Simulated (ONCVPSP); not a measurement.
## iridium (Ir): ONCV pseudisation with LDA (Perdew-Wang 92), scalar-relativistic reference atom.

ONCVPSP 4.0.1 was run on this input:

```
# ATOM AND REFERENCE CONFIGURATION
# atsym  z   nc   nv     iexc    psfile
  Ir 77.00   11    3  -001012      upf
#
#   n    l    f
    1    0    2.00
    2    0    2.00
    2    1    6.00
    3    0    2.00
    3    1    6.00
    3    2   10.00
    4    0    2.00
    4    1    6.00
    4    2   10.00
    5    0    2.00
    5    1    6.00
    4    3   14.00
    5    2    7.00
    6    0    2.00
#
# PSEUDOPOTENTIAL AND OPTIMIZATION
# lmax
    3
#
#   l,   rc,      ep,       ncon, nbas, qcut
    0    2.05    0.00    4    8    3.20
    1    2.25    0.29    4    7    3.70
    2    2.30    0.00    4    9    5.40
    3    0.90    0.00    5   10   22.20
#
# LOCAL POTENTIAL
# lloc, lpopt,  rc(5),   dvloc0
    4    4    0.85    0.00
#
# VANDERBILT-KLEINMAN-BYLANDER PROJECTORs
# l, nproj, debl
    0    2    4.00
    1    1    2.70
    2    2    3.30
    3    2    0.70
#
# MODEL CORE CHARGE
# icmod, fcfact, rcfact
    3    3.25    1.75
#
# LOG DERIVATIVE ANALYSIS
# epsh1, epsh2, depsh
   -4.00    5.00    0.02
#
# OUTPUT GRID
# rlmax, drl
    6.00    0.01
#
# TEST CONFIGURATIONS
# ncnf
    4
# nvcnf
#   n    l    f
    3
    4    3   14.00
    5    2    7.00
    6    0    1.00
#
    3
    4    3   14.00
    5    2    7.00
    6    0    0.00
#
    3
    4    3   14.00
    5    2    6.00
    6    0    0.00
#
    3
    4    3   14.00
    5    2    6.00
    6    0    2.00
#
```

Command:

```bash
oncvpsp.x < Ir.dat > Ir.out
```

Resulting log (shortened: citation, most of the input echo, consistency checks and plot data are left out):

```
ONCVPSP  (Optimized Norm-Conservinng Vanderbilt PSeudopotential)
scalar-relativistic version 4.0.1

#   n    l    f        energy (Ha)
    1    0    2.00    -2.7957567E+03
    2    0    2.00    -4.8911782E+02
    2    1    6.00    -4.2505080E+02
    3    0    2.00    -1.1438594E+02
    3    1    6.00    -9.5657045E+01
    3    2   10.00    -7.5016426E+01
    4    0    2.00    -2.4377146E+01
    4    1    6.00    -1.8232964E+01
    4    2   10.00    -1.0689155E+01
    5    0    2.00    -3.6123748E+00
    5    1    6.00    -2.0184380E+00
    4    3   14.00    -2.2982629E+00
    5    2    7.00    -2.7031258E-01
    6    0    2.00    -2.4196379E-01

Reference configufation results
  iterations    25
  all-electron total energy (Ha)   -1.78174959D+04

Begin loop to  construct optimized pseudo wave functions
and semi-local pseudopoentials for all angular momenta

   Wellstate for l =  0  n =  8
     eigenvalue =   3.7580
     asymptotic potential =   4.2580
     half-point radius =  3.3040

Calculating optimized projector #   1

 for l=   0

    Fraction of norm inside rc  0.207015
    Optimizing pswf for qcut=   3.20 a_B^-1,  ecut=   5.13 Ha
    Residual kinetic energy error=  4.42D-04 Ha
 ERROR pspot:  first pseudo wave function has node,          program will stop
 ERROR pspot: try changing psp parameters for this l
```

The run stopped because the optimised pseudo-wave of the first projector has a node, so the radial equation cannot be inverted for a potential.

The run took about 0.4 s on one core of a shared server CPU.
